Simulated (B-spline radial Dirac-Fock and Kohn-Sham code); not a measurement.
**Auger decay of the N2 hole in Ac⁶⁺**

System: Ac⁶⁺, [Xe] 4f14 5d10 6s2 6p3.

These are calculated numbers from a radial atomic solver; the model is independent-particle rates on relativistic LDA orbitals of the hole state (multipoles up to L = 3, Coulomb Auger matrix elements, transition energies from Dirac-Fock). Kinetic energies are configuration averages from the vacuum level; the two-hole energies are estimated from single-hole states.

```csv
transition,kinetic energy (eV),width (meV),share (%)
N2-N3O4,9.82,205,1.6
N2-N4N6,10.61,1470,11.2
N2-N4N7,16.00,3360,25.7
N2-N3O5,16.67,328,2.5
N2-N5N6,43.29,663,5.1
N2-N5N7,54.25,182,1.4
N2-N4O1,58.94,730,5.6
N2-N4O2,–,583,4.5
N2-N5O2,–,478,3.7
N2-N4O3,164.9,773,5.9
N2-N4O4,259.4,424,3.2
N2-N4O5,265.6,647,4.9
N2-N6N7,379.8,229,1.7
N2-N6O2,–,387,3.0
N2-N7O2,–,598,4.6
N2-N7O4,631.8,240,1.8
```

A dash stands for an energy that rests on an unreliable hole state.

Coster-Kronig rates are the weakest part of this model and often come out 1.5 to 2.5 times too large. Super-Coster-Kronig decay this fast strains the one-particle picture, and such widths tend to come out too large. The listed channels hold 86 % of the non-radiative rate. Summed by principal shells, of 13.1 eV in all: NNO 47.2 %, NNN 45.5 %, NNP 4.3 %, NOO 2.6 %, NOP 0.4 %.
